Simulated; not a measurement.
Reactions of CH6AlFOSi (`C[O][Al]([F])[SiH3]`).

Program: an electronic-structure code. Geometries: PBE0-D4/def2-TZVP. ΔE: electronic, gas phase. CBS: MP2 limit from def2 TZ/QZ plus the TZ coupled-cluster correction, frozen cores. This one scheme is used for every species, atoms too. For atomizations the MP2-based limit and the directly extrapolated one differ by several kJ/mol either way, and by 10 to 25 for some Ge, Se and Sn compounds, so smaller differences from it don't rank the levels. DFT in def2-TZVPP. B3LYP here is the variant with VWN-RPA as its local correlation; programs differ in this. Open shells (•) are unrestricted, without spin–orbit coupling. Spin–orbit coupling would lower the free atoms: a little for Al, C, F, O, Si. Each species was taken in one conformer, which may not be the lowest.

```json
{"reaction": "`C[O][Al]([F])[SiH3]` → Al• + C• + F• + 6 H• + O• + Si•", "ωB97X-V (eV)": "40.49", "PBE0-D4 (eV)": "39.92", "B3LYP-D4 (eV)": "40.21", "MP2/CBS(def2) (eV)": "41.07", "CCSD(T)/CBS(def2) (eV)": "40.49"}
{"reaction": "`C[O][Al]([F])[SiH3]` + H₂O → `[OH][Al]([F])[SiH3]` + CH₃OH", "ωB97X-V (eV)": "-0.08", "PBE0-D4 (eV)": "-0.06", "B3LYP-D4 (eV)": "-0.05", "MP2/CBS(def2) (eV)": "-0.05", "CCSD(T)/CBS(def2) (eV)": "-0.05"}
{"reaction": "`C[O][Al]([F])[SiH3]` + CH₃OH → `C[O][Al]([F])[O]C` + SiH₄", "ωB97X-V (eV)": "-1.17", "PBE0-D4 (eV)": "-1.02", "B3LYP-D4 (eV)": "-1.22", "MP2/CBS(def2) (eV)": "-1.28", "CCSD(T)/CBS(def2) (eV)": "-1.19"}
{"reaction": "`C[O][Al]([F])[SiH3]` → `F[CH2][AlH][O][SiH3]`", "ωB97X-V (eV)": "1.07", "PBE0-D4 (eV)": "1.19", "B3LYP-D4 (eV)": "1.07", "MP2/CBS(def2) (eV)": "1.10", "CCSD(T)/CBS(def2) (eV)": "1.12"}
{"reaction": "`C[O][Al]([F])[SiH3]` + `C=C[SiH2]Cl` → `C/C=C\\[SiH2]Cl` + `[OH][Al]([F])[SiH3]`", "ωB97X-V (eV)": "-0.72", "PBE0-D4 (eV)": "-0.78", "B3LYP-D4 (eV)": "-0.71", "MP2/CBS(def2) (eV)": "-0.85", "CCSD(T)/CBS(def2) (eV)": "-0.77"}
{"reaction": "`C[O][Al]([F])[SiH3]` + `CC[SiH](Cl)Cl` → `[SiH3]C[SiH](Cl)Cl` + `C[O][Al]([CH3])[F]`", "ωB97X-V (eV)": "-0.53", "PBE0-D4 (eV)": "-0.47", "B3LYP-D4 (eV)": "-0.55", "MP2/CBS(def2) (eV)": "-0.67", "CCSD(T)/CBS(def2) (eV)": "-0.56"}
{"reaction": "`C[O][Al]([F])[SiH3]` → `O[SiH]([AlH2])CF`", "ωB97X-V (eV)": "2.85", "PBE0-D4 (eV)": "2.81", "B3LYP-D4 (eV)": "2.91", "MP2/CBS(def2) (eV)": "3.03", "CCSD(T)/CBS(def2) (eV)": "2.94"}
{"reaction": "`C[O][Al]([F])[SiH3]` + `C=C(C)F` → `C=C(F)C[SiH3]` + `C[O][AlH][F]`", "ωB97X-V (eV)": "0.14", "PBE0-D4 (eV)": "0.23", "B3LYP-D4 (eV)": "0.15", "MP2/CBS(def2) (eV)": "0.04", "CCSD(T)/CBS(def2) (eV)": "0.14"}
{"reaction": "`C[O][Al]([F])[SiH3]` + H₂S → `[F][Al]([SiH3])[SH]` + CH₃OH", "ωB97X-V (eV)": "0.22", "PBE0-D4 (eV)": "0.12", "B3LYP-D4 (eV)": "0.25", "MP2/CBS(def2) (eV)": "0.19", "CCSD(T)/CBS(def2) (eV)": "0.20"}
{"reaction": "`C[O][Al]([F])[SiH3]` + `OC(F)F` → `FC(F)O[SiH3]` + `C[O][AlH][F]`", "ωB97X-V (eV)": "-0.76", "PBE0-D4 (eV)": "-0.57", "B3LYP-D4 (eV)": "-0.77", "MP2/CBS(def2) (eV)": "-0.87", "CCSD(T)/CBS(def2) (eV)": "-0.77"}
```

Largest T1 diagnostic: 0.018, for Al•.

Wall-clock times of runs on species here (3 to 12 atoms): PBE0-D4/def2-TZVPP single point (20 runs), 0.2 to 13 s each on 2 to 4 threads; B3LYP-D4/def2-TZVPP single point (20 runs), 0.25 to 28 s each on 2 to 4 threads; wB97X-V/def2-TZVPP single point (20 runs), 0.45 to 36 s each on 2 to 4 threads; PBE0-D4/def2-TZVP relaxation (20 runs), 0.6 s to 2.1 min each on 2 to 4 threads; PBE0-D4/def2-TZVP vibrational analysis (16 runs), 0.8 s to 4 min each on 2 to 4 threads; CCSD(T)/def2-TZVPP single point (20 runs), 0.3 s to 4.6 min each on 2 to 4 threads, plus one NVIDIA H100 GPU for one of the runs. They ran on various AMD EPYC, Arm Neoverse and Intel Xeon processors (where recorded). Some hosts and some GPUs were shared, so the times are rough. The program was a development build.
